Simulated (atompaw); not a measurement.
# Pseudopotential generation for Cr (Z = 24): PAW (atompaw), LDA (PW92), scalar-relativistic.

Input for atompaw 4.2.0.5:

```
Cr 24
LDA-PW scalarrelativistic loggrid 1500 logderivrange -2 5 176
4 4 3 0 0 0
4 0 0.5
4 1 0
3 2 5.5
0 0 0
c
c
c
v
c
c
v
v
2
3.00 2.50 2.30 2.95
y
0.75
n
y
2.2
n
y
0.25
n
custom polynom vanderbiltortho sinc
3 0 vpsmatchnc
3.00
2.00
3.00
3.00
1.80
1.80
PWSCFOUT
UPFDX 0.0125d0 UPFXMIN -7.d0 UPFZMESH 24.d0
END
```

Command:

```bash
atompaw < Cr.input > Cr.log
```

Resulting log (summary file):

```
Completed calculations for Cr (AE)

 Exchange-correlation type: LDA, Perdew-Wang correlation

 Radial integration grid is logarithmic
 r0 =   3.4351539E-04 h =   8.2443693E-03   n =      1500 rmax =   8.0000000E+01

 Scalar relativistic calculation

 AEatom converged in  37 iterations
   nz     =  24.00
   delta  =       7.295397850741E-15

 All Electron Orbital energies:
  n  l      occupancy      energy
  1  0      2.0000000E+00 -4.3110276E+02
  2  0      2.0000000E+00 -4.8803479E+01
  3  0      2.0000000E+00 -5.3083557E+00
  4  0      5.0000000E-01 -2.8657894E-01
  2  1      6.0000000E+00 -4.1075180E+01
  3  1      6.0000000E+00 -3.2382367E+00
  4  1      0.0000000E+00 -7.0535559E-02
  3  2      5.5000000E+00 -1.5735789E-01

 Total energy
   Total                    :    -2096.90990298753422

 ---
 Completed calculations for Cr (SC)

 Exchange-correlation type: LDA, Perdew-Wang correlation

 Radial integration grid is logarithmic
 r0 =   3.4351539E-04 h =   8.2443693E-03   n =      1500 rmax =   8.0000000E+01

 Scalar relativistic calculation

 SCatom converged in   4 iterations
   nz     =  24.00
   delta  =       1.080514121378E-14

 Valence Electron Orbital energies:
  n  l      occupancy      energy
   4  0      5.0000000E-01 -2.8657894E-01
   4  1      0.0000000E+00 -7.0535559E-02
   3  2      5.5000000E+00 -1.5735789E-01

 Total energy
   Total                    :    -2096.90990298969382
   Valence                  :     -104.96591173487855

 PAW parameters:
       lmax =            2
         rc =    3.0061424621967801
        irc =         1102
   rc_shape =    2.5074312765662286
    rc_vloc =    2.3089742237199467
    rc_core =    2.9569757631778151
   Vloc: VPS match (norm-conservation) with l= 3;e=   0.0000E+00
   Projector type: polynomial pseudization + Vanderbilt ortho.
   Sinc^2 compensation charge shape zeroed at   2.5074E+00

 Number of basis functions     6
 No.   n  nodes  l      Energy         Cp coeff         Occ
  1    4    3    0   -0.2865789E+00  0.5742467E+01  0.5000000E+00
  2  999    4    0    0.7500000E+00  0.4160759E+00  0.0000000E+00
  3    4    2    1   -0.7053556E-01  0.2276443E+03  0.0000000E+00
  4  999    3    1    0.2200000E+01  0.3681717E+00  0.0000000E+00
  5    3    0    2   -0.1573579E+00 -0.6924743E+03  0.5500000E+01
  6  999    1    2    0.2500000E+00 -0.1583883E+03  0.0000000E+00

 Eigenvalues of overlap operator (in the basis of projectors):
    1        2.19440350E-02
    2        4.64388138E-02
    3        1.00870795E+00
    4        1.63452306E+02
    5        3.00727691E+02
    6        5.91712106E+03

 Orbital leakage outside PAW augmentation regions
   orb  is_core?  %out_of_sphere
   1 0    T           0.00
   2 0    T           0.00
   3 0    T           0.01
   4 0    F          58.07
   2 1    T           0.00
   3 1    T           0.07
   4 1    F          85.79
   3 2    F          10.86

 Summary of PAW energies
   Total valence energy     :   -104.96591265401673
   Smooth energy            :      8.13551290312534
   One center               :   -113.10142555714208
   Smooth kinetic           :     12.99052838835519
   Vloc energy              :     -4.07179785752242
   Smooth exch-corr         :     -2.45090334782024
   One-center xc            :    -90.70246834886018
```

Note: ghost state, extra bound levels that the all-electron valence spectrum of the same l lacks: s at -18.2 eV. A true bound ghost makes a file unfit for plane-wave use.

The run took about 7.6 s on one core of a shared server CPU.
